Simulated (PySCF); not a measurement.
Compound: C7H12N (doublet state).
Atom-mapped SMILES: `[CH3:1][C@@H:2]1[CH:3]=[CH:4][CH2:5][CH2:6][C:7]1[NH2:8]` (hydrogens: H9, H10, H11 on C1; H12 on C2; H13 on C3; H14 on C4; H15, H16 on C5; H17, H18 on C6; H19, H20 on N8)

Geometry (GFN2-xTB, Å), atoms numbered from 1 in this order:
```xyz
20
C7H12N angstrom
C      2.1319    0.1716   -0.2015
C      0.8423    0.1792    0.6550
C      0.4338   -1.2371    0.9436
C     -0.7085   -1.7761    0.5512
C     -1.7558   -1.0327   -0.2184
C     -1.1438    0.1742   -0.9429
C     -0.2680    0.9207   -0.0037
N     -0.1494    2.3141   -0.1297
H      2.4339    1.1917   -0.4246
H      2.9384   -0.3316    0.3277
H      1.9508   -0.3507   -1.1374
H      1.0966    0.6697    1.6071
H      1.1544   -1.8248    1.4968
H     -0.9383   -2.8048    0.7958
H     -2.5292   -0.6917    0.4783
H     -2.2366   -1.7018   -0.9367
H     -1.9304    0.8242   -1.3337
H     -0.5731   -0.2045   -1.8048
H      0.2557    2.7556    0.6865
H     -1.0097    2.7655   -0.4115
```

The hyperfine couplings belong to this conformer and change with its torsions.

Method used: PySCF 2.14.0, UKS B3LYP, pcH-1 on C H N, non-relativistic, mean-field spin-orbit, GIAO. Isolated species at its GFN2-xTB geometry (one conformer only). A GFN2-xTB geometry isn't a minimum of the functional, and hyperfine couplings can be far from their values at a DFT geometry. Stability of the SCF solution: not tested.

Problem. What is the g tensor, term by term?

Solution. 
```json
{"Δg (ppm)": "relativistic mass correction", "1": "-173", "2": "-173", "3": "-173"}
{"Δg (ppm)": "gauge correction", "1": "-7", "2": "42", "3": "30"}
{"Δg (ppm)": "orbital Zeeman/spin–orbit", "1": "10", "2": "583", "3": "919"}
{"Δg (ppm)": "total", "1": "-171", "2": "452", "3": "776"}
```

So g = 2.00215, 2.00277, 2.00310 and g_iso = 2.00267; the tensor is rhombic: the two nearest values differ by 34 % of g3 − g1. Axes: g2 points within 10° of the C7–N8 bond.

Problem. What effective moment and Curie constant follow for a powder?

Solution. With the mean of g² = 4.0107 and S(S+1) = 0.75: μ_eff = √(⟨g²⟩S(S+1)) = 1.734 μB and χT = 0.12505·⟨g²⟩·S(S+1) = 0.376 cm³ K/mol (cgs; spin-Hamiltonian part alone).

Problem. What are the electron Larmor frequencies g μB B/h along the three axes at 1200 mT?

Solution. 33.6271, 33.6375, 33.6430 GHz for g1, g2 and g3, a range of 15.9 MHz.

Problem. Average each term over the three axes. Which is largest in size?

Solution. The orbital-Zeeman/spin–orbit term 504, the mass correction -173 and the gauge correction 21 ppm, for a total of 352 ppm. The orbital-Zeeman/spin–orbit term is the largest in size. The mass correction is the same along every axis, so the anisotropy comes from the other two: their spans along these axes are 49 (gauge) and 909 ppm (orbital Zeeman/spin–orbit).

Problem. In a frozen sample, at which fields do the three g values resonate at 9.5, 34, 94 and 263 GHz (hyperfine left aside), and which band first spreads them over more than twice a line width of 1.0 mT?

Solution. 
| band | GHz | B(g3) mT | B(g2) mT | B(g1) mT | spread mT |
| --- | --- | --- | --- | --- | --- |
| X | 9.5 | 338.85 | 338.91 | 339.01 | 0.16 |
| Q | 34.0 | 1212.73 | 1212.93 | 1213.31 | 0.57 |
| W | 94.0 | 3352.85 | 3353.40 | 3354.44 | 1.59 |
| J | 263.0 | 9380.86 | 9382.38 | 9385.29 | 4.44 |

The spread grows in proportion to the frequency. J band is the first where it exceeds 2.0 mT.

Largest spin populations (Mulliken): C7 (+0.83), N8 (+0.13), C6 (-0.07) and H18 (+0.06). No atom but C7 exceeds +0.15. The angles at C7 add up to 355.5°, so it is nearly planar.

The HOMO–LUMO gaps are 4.11 eV among the α and 6.41 eV among the β orbitals.

Run time: the PySCF run behind this (20 atoms in its input) took 91 s on one thread of Intel Xeon Platinum 8488C, with a peak memory of 0.99 GiB. The host was shared with other jobs.
